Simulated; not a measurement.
Correlation energies of C2H4OSeSi, SMILES `O[SiH]1C=C1[SeH]` by basis set

Z-matrix (Å, degrees):
```
Si
C 1 1.777
C 1 1.795 2 44.4
O 1 1.639 2 122.1 3 -104.9
H 1 1.480 2 124.1 3 103.2
H 2 1.083 1 157.0 3 175.4
Se 3 1.869 1 159.2 2 -174.4
H 4 0.958 1 116.7 2 -161.7
H 7 1.468 3 95.3 1 -8.7
```

Total charge 0; spin multiplicity 1. Correlated methods include outer-core shells of Se, which these sets cover unevenly. Scalar relativity is left out up to krypton. All single points use the PBE0-D4/def2-TZVP geometry. It is one conformer, not always the lowest. Frozen core, restricted reference.

```csv
basis,HF (Eh),MP2 corr.
def2-SVP,-2841.16726,-0.77040
def2-TZVPP,-2841.76048,-0.93832
def2-QZVPP,-2841.82410,-1.28960
```

Task: Estimate the CCSD correlation energy and the (T) correction in each basis where they were run (hartree).

Result: 
```
     basis  CCSD corr.       (T)
  def2-SVP    -0.80029  -0.02666
def2-TZVPP    -0.96200  -0.04289
```

Wall-clock times of runs on this molecule (9 atoms): PBE0-D4/def2-SVP single point, 1.4 s; PBE0-D4/def2-TZVP vibrational analysis, 2.9 min. They ran on 4 threads of Arm Neoverse V1. The hosts were shared, so the times are rough. The program was a development build.
